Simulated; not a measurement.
```yaml
crystal:
  periodic: [true, true, true]
  atoms:
    - {symbol: K, position_ang: [0.781995, 0.684336, -1.398721]}
    - {symbol: K, position_ang: [-0.781848, -0.684124, 1.398910]}
    - {symbol: F, position_ang: [1.199367, -1.077607, 0.143335]}
    - {symbol: F, position_ang: [-1.199514, 1.077396, -0.143523]}
basis:
  gaussian: {orbitals: def2-SVPD}
total_charge: -1
magnetization: {spin_polarized: true, initial_magnetization: 1}
hamiltonian: {xc: {name: B97M-V}}
scf: {omitted_lower_state_checks: [starts]}
output: {forces: true}
```

```sh
$ dft run in.yaml --threads 4 --pin off --events-out ev --progress --plain --max-ram 3916MiB
```

Output, abridged:

```
Error: YAML parse error: error: line 2 column 3: crystal: missing field `lattice` (a structure is typed as `lattice` and `atoms`, a molecule's as `atoms` in Å alone, or read from a run's directory, `checkpoint`)
 --> <input>:2:3
1 | crystal:
2 |   periodic: [true, true, true]
3 |   atoms:
4 |     - {symbol: K, position_ang: [0.781995, 0.684336, -1.398721]}
```

In this input the species is marked periodic without a cell. The input was rejected before any iteration.

Timing: the run behind this (4 atoms in its input) lasted 0.05 s of wall time on 4 threads of Arm Neoverse V2. The host was shared, so the time is rough. The program was a development build.
